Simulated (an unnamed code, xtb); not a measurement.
**Relative energy of two isomers of C5H4N2O**

We compare a, `Cc1ncc(C#N)o1`, a singlet, with b, `O=Cc1ncccn1`, a singlet. Both are isolated molecules in the gas phase, relaxed with r2SCAN-D4/def2-SVP; the shapes shown needn't be the lowest conformers.

a (Å):

```
atom    x (Å)    y (Å)    z (Å)
   C  -1.0364   0.4551   1.5086
   C  -0.9004   0.3917   0.0377
   C  -0.5191  -0.1287  -1.9895
   C  -1.0803   1.1264  -1.9881
   C  -1.4173   2.0462  -3.0015
   N  -0.4157  -0.5720  -0.6969
   N  -1.6848   2.7858  -3.8634
   O  -1.3256   1.4605  -0.6799
   H  -2.0906   0.5875   1.7983
   H  -0.6536  -0.4764   1.9410
   H  -0.4717   1.3077   1.9169
   H  -0.1929  -0.7178  -2.8456
```

b (Å):

```xyz
12

C    -1.4927   -0.6618    1.2442
C    -1.1971    0.1938    0.0412
C     0.3456    1.4344   -1.0745
C    -0.5996    1.7193   -2.0623
C    -1.8727    1.1634   -1.8911
N     0.0531    0.6718   -0.0188
N    -2.1798    0.4005   -0.8434
O    -2.5587   -1.1754    1.4654
H    -0.6036   -0.7700    1.9188
H     1.3672    1.8311   -1.1340
H    -0.3577    2.3443   -2.9254
H    -2.6694    1.3413   -2.6253
```

Problem. Estimate E(b) − E(a) at the level CCSD(T)/def2-SVP + ΔMP2/def2-TZVPP.

Solution. Too close to call at this level: CCSD(T)/def2-SVP + ΔMP2/def2-TZVPP gives E(b) − E(a) = +0.85 kJ/mol.

Level by level:

```tsv
level	geometry	E(b) − E(a) (kJ/mol)	departure from the last row (kJ/mol)	job, with rough time for the two
GFN2-xTB	GFN2-xTB	+28.95	+28.10	optimisation
HF/STO-3G	GFN2-xTB	+100.27	+99.42	single point, 0.28 s
r2SCAN-D4/def2-SVP//GFN2-xTB	GFN2-xTB	−14.58	−15.43	single point, 2.4 s
r2SCAN-D4/def2-SVP	r2SCAN-D4/def2-SVP	−12.54	−13.38	optimisation, 21 s
HF/def2-SVP	r2SCAN-D4/def2-SVP	−26.87	−27.72	part of the CCSD(T) run
MP2/def2-SVP	r2SCAN-D4/def2-SVP	+7.00	+6.16	part of the CCSD(T) run
CCSD(T)/def2-SVP	r2SCAN-D4/def2-SVP	−0.03	−0.88	single point
CCSD(T)/def2-SVP + ΔMP2/def2-TZVPP	r2SCAN-D4/def2-SVP	+0.85		single point, 43 s
```

As drawn, b has 1 C=O, 2 C∷N, 1 C∷C in place of 1 C–C, 1 C≡N, 2 C∷O (∷ is an aromatic bond). Structure a has a 5-membered ring (with an aromatic ring), b a 6-membered ring (with an aromatic ring).

The largest departure from CCSD(T)/def2-SVP + ΔMP2/def2-TZVPP is that of HF/STO-3G, 99.42 kJ/mol. The last row adds to CCSD(T) the change of the MP2 difference between the two basis sets, here +0.88 kJ/mol.

With thermal terms from frequencies at re-optimised GFN2-xTB minima (ideal gas, soft modes damped towards free rotors, one conformer each, 298.15 K, 1 atm): on the last row, ΔE + ΔZPE = −0.91, ΔH = −2.44, ΔG = +1.11 kJ/mol.

The correlated steps freeze 8 core orbitals. Run with the unnamed code, xtb 6.7.1; the last row on 4 threads of Arm Neoverse V2 on a shared host.
